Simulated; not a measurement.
FH₃OSn (`[OH][SnH2][F]`). The species carries charge 0 and has multiplicity 1. Sn takes the def2 core potential.

Cartesian coordinates in Å:
```
O 0.3393 -1.4764 -0.0586
Sn 0.1539 0.4559 0.1075
F -0.9518 0.9883 -1.3713
H -0.4918 -1.9544 -0.0071
H -0.7468 0.8891 1.4835
H 1.6972 1.0975 -0.1540
```

List the harmonic frequencies (cm⁻¹, unscaled) at PBE0-D4/def2-TZVP. (An estimate is asked.)

The program gave: 147, 211, 443, 504, 610, 633, 655, 672, 858, 1970, 2011, 3895.

Is this a minimum?

Yes, all 12 modes are real.

Give the ideal-gas thermochemistry at 298.15 K and 1 bar (rigid rotor, harmonic oscillator; point group C1, symmetry number 1).

Zero-point energy 75.4 kJ/mol; H(298) − E = 91.4 kJ/mol; entropy 308.4 J/(mol·K), of which translation 171.9, rotation 103.4, vibration 33.1; G(298) − E = -0.6 kJ/mol.

Rotational constants (cm⁻¹)?

0.36, 0.1868, 0.1325.

Wall times of runs on this molecule (6 atoms): PBE0-D4/def2-TZVP relaxation, 12 s; PBE0-D4/def2-TZVP vibrational analysis, 45 s. They ran on 2 threads of AMD EPYC 7R13. The hosts were shared, and the program was a development build.
